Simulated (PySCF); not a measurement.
## Substituent chemical shifts

Parent skeleton `[CH3:1][CH:2]1[CH2:3][SiH2:4][CH:5]=[C:6]1[SiH3:7]`; one hydrogen on atom 1 is replaced by X. Hydrogens on one atom are averaged.

All values are calculated (PySCF): structure optimised with GFN2-xTB, NMR shieldings at PBE0/pcSseg-1/GIAO. One computed conformer, no relativistic terms, averaged over atoms made equivalent by symmetry, fast rotation or ring inversion, gas phase.

Referencing at the same level of theory: TMS for ¹³C (186.93 ppm), ²⁹Si (349.16 ppm), ¹H (31.72 ppm).

Known members:
| X | C1 | C2 | C3 | Si4 | C5 | C6 | Si7 | H(C1) | H(C2) |
| --- | --- | --- | --- | --- | --- | --- | --- | --- | --- |
| CHF2 | 45.2 | 49.7 | 15.0 | -33.4 | 148.7 | 177.7 | -75.8 | 1.67 | 3.19 |
| Cl | 54.2 | 59.1 | 14.6 | -36.1 | 154.2 | 172.4 | -75.4 | 3.23 | 3.23 |
| CH2CN | 36.5 | 54.7 | 14.1 | -28.4 | 152.2 | 175.3 | -76.0 | 1.97 | 3.54 |

Four more derivatives gave (δ, ppm):
```csv
compound,C1,C2,C3,Si4,C5,C6,Si7,H(C1),H(C2)
1,59.5,51.4,21.5,-37.2,143.6,181.9,-94.1,2.87,3.21
2,43.2,54.2,15.0,-28.2,149.1,175.9,-77.9,1.78,3.47
3,76.9,59.2,12.8,-32.4,143.1,183.2,-84.5,3.52,3.20
4,85.1,56.1,9.9,-30.4,144.2,181.3,-81.8,3.19,3.55
```

Problem. Their substituents are CH2OH, N=CH2, NHCH3, OCH3. Which is which?

Solution. 1: X = NHCH3 (CNC[C@@H]1C[SiH2]C=C1[SiH3]); 2: X = CH2OH (OCC[C@@H]1C[SiH2]C=C1[SiH3]); 3: X = N=CH2 (C=NC[C@@H]1C[SiH2]C=C1[SiH3]); 4: X = OCH3 (COC[C@H]1C[SiH2]C=C1[SiH3]).

Cost: 7 timed runs behind this (PBE0/pcSseg-1 NMR shielding; inputs of 19 to 24 atoms) took 76 s to 2.9 min of wall time each (median 1.7 min), on one thread of various AMD EPYC and Intel Xeon processors. The hosts were shared with other jobs, which can slow a run.
